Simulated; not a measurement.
Isolated molecules relaxed with PBE0-D4/def2-TZVP; ΔE leaves out vibrations. CBS: MP2 limit from def2 TZ/QZ plus the TZ coupled-cluster correction, frozen cores. DFT in def2-TZVPP. B3LYP here is the variant with VWN-RPA as its local correlation; programs differ in this. For Br outer-core shells are correlated without core-valence functions, which leaves a few kJ/mol of doubt a bond. Scalar relativity is left out up to krypton. Each species was taken in one conformer, which may not be the lowest.

Reaction (substitution at a C–O bond): `COCC=N` + `O[Si](O)([SiH3])Br` → `CO[Si](O)([SiH3])Br` + `N=CCO`

```
             level  ΔE (kcal/mol)  difference from CCSD(T)/CBS
            PBE-D4           -2.7                         -1.0
         r2SCAN-D4           -2.3                         -0.6
           PBE0-D4           -2.7                         -1.0
          B3LYP-D4           -2.4                         -0.7
           ωB97X-V           -2.0                         -0.3
            B2PLYP           -1.6                          0.1
            r2SCAN           -2.1                         -0.4
             B3LYP           -1.6                          0.1
    MP2/def2-TZVPP           -1.7                          0.0
   CCSD/def2-TZVPP           -1.4                          0.3
CCSD(T)/def2-TZVPP           -1.4                          0.3
     HF/def2-QZVPP           -1.0                          0.7
    MP2/def2-QZVPP           -1.9                         -0.2
SCS-MP2/def2-QZVPP           -1.4                          0.3
     MP2/CBS(def2)           -2.0                         -0.3
    CCSD/CBS(def2)           -1.7                          0.0
       CCSD(T)/CBS           -1.7                            0
```

Largest T1 diagnostic among the species: 0.012.

The D4 term adds −0.8 kcal/mol with B3LYP and −0.4 kcal/mol with PBE0; it sums over pairs of atoms, weighted by their polarisabilities, and B3LYP, whose exchange is more repulsive, gets the larger term.

CCSD(T)/CBS has its own doubt, a few kJ/mol and more with outer-core shells, so smaller differences from it don't rank the levels.

Wall times of runs on species here (9 to 13 atoms): PBE0-D4/def2-TZVPP single point (4 runs), 2.3 to 5.5 s each on 2 to 4 threads, plus one NVIDIA H100 GPU for one of the runs; r2SCAN-D4/def2-TZVPP single point (4 runs), 2.7 to 7 s each on 2 to 4 threads, plus one NVIDIA H100 GPU for one of the runs; MP2/def2-QZVPP single point (4 runs), 8.5 to 24 s each on 2 to 4 threads, plus one NVIDIA H100 GPU for one of the runs; PBE0-D4/def2-TZVP vibrational analysis (2 runs), 1.7 to 1.9 min each on 2 to 4 threads. They ran on various AMD EPYC, Arm Neoverse and Intel Xeon processors. The hosts and some GPUs were shared, and the program was a development build.
